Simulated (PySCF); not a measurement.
CLi₆, SMILES [Li][C]([Li])([Li])([Li])(->[Li])->[Li]. The structure is a stationary point at PBE-D3(BJ)/def2-TZVP.

Task: Give the equilibrium geometry at PBE-D3(BJ)/def2-TZVP (PySCF confirms it by a frequency run) as bond lengths and angles, and its point group. (Estimate from the structure and the level; the computed values follow.)

Result: point group Oh.
Atoms: C1 Li2 Li3 Li4 Li5 Li6 Li7. Bonded distances (Å): C1–Li2 2.001, C1–Li3 2.001, C1–Li4 2.001, C1–Li5 2.001, C1–Li6 2.001, C1–Li7 2.001, Li2–Li4 2.830, Li2–Li5 2.830, Li2–Li6 2.830, Li2–Li7 2.830, Li3–Li4 2.830, Li3–Li5 2.830, Li3–Li6 2.830, Li3–Li7 2.830, Li4–Li6 2.830, Li4–Li7 2.830, Li5–Li6 2.830, Li5–Li7 2.830. Angles (°): Li2–C1–Li3 180.0, Li2–C1–Li4 90.0, Li2–C1–Li5 90.0, Li2–C1–Li6 90.0, Li2–C1–Li7 90.0, Li3–C1–Li4 90.0, Li3–C1–Li5 90.0, Li3–C1–Li6 90.0, Li3–C1–Li7 90.0, Li4–C1–Li5 180.0, Li4–C1–Li6 90.0, Li4–C1–Li7 90.0, Li5–C1–Li6 90.0, Li5–C1–Li7 90.0, Li6–C1–Li7 180.0, C1–Li2–Li4 45.0, C1–Li2–Li5 45.0, C1–Li2–Li6 45.0, C1–Li2–Li7 45.0, Li4–Li2–Li5 90.0, Li4–Li2–Li6 60.0, Li4–Li2–Li7 60.0, Li5–Li2–Li6 60.0, Li5–Li2–Li7 60.0, Li6–Li2–Li7 90.0, C1–Li3–Li4 45.0, C1–Li3–Li5 45.0, C1–Li3–Li6 45.0, C1–Li3–Li7 45.0, Li4–Li3–Li5 90.0, Li4–Li3–Li6 60.0, Li4–Li3–Li7 60.0, Li5–Li3–Li6 60.0, Li5–Li3–Li7 60.0, Li6–Li3–Li7 90.0, C1–Li4–Li2 45.0, C1–Li4–Li3 45.0, C1–Li4–Li6 45.0, C1–Li4–Li7 45.0, Li2–Li4–Li3 90.0, Li2–Li4–Li6 60.0, Li2–Li4–Li7 60.0, Li3–Li4–Li6 60.0, Li3–Li4–Li7 60.0, Li6–Li4–Li7 90.0, C1–Li5–Li2 45.0, C1–Li5–Li3 45.0, C1–Li5–Li6 45.0, C1–Li5–Li7 45.0, Li2–Li5–Li3 90.0, Li2–Li5–Li6 60.0, Li2–Li5–Li7 60.0, Li3–Li5–Li6 60.0, Li3–Li5–Li7 60.0, Li6–Li5–Li7 90.0, C1–Li6–Li2 45.0, C1–Li6–Li3 45.0, C1–Li6–Li4 45.0, C1–Li6–Li5 45.0, Li2–Li6–Li3 90.0, Li2–Li6–Li4 60.0, Li2–Li6–Li5 60.0, Li3–Li6–Li4 60.0, Li3–Li6–Li5 60.0, Li4–Li6–Li5 90.0, C1–Li7–Li2 45.0, C1–Li7–Li3 45.0, C1–Li7–Li4 45.0, C1–Li7–Li5 45.0, Li2–Li7–Li3 90.0, Li2–Li7–Li4 60.0, Li2–Li7–Li5 60.0, Li3–Li7–Li4 60.0, Li3–Li7–Li5 60.0, Li4–Li7–Li5 90.0.
Charge 0, spin multiplicity 1.
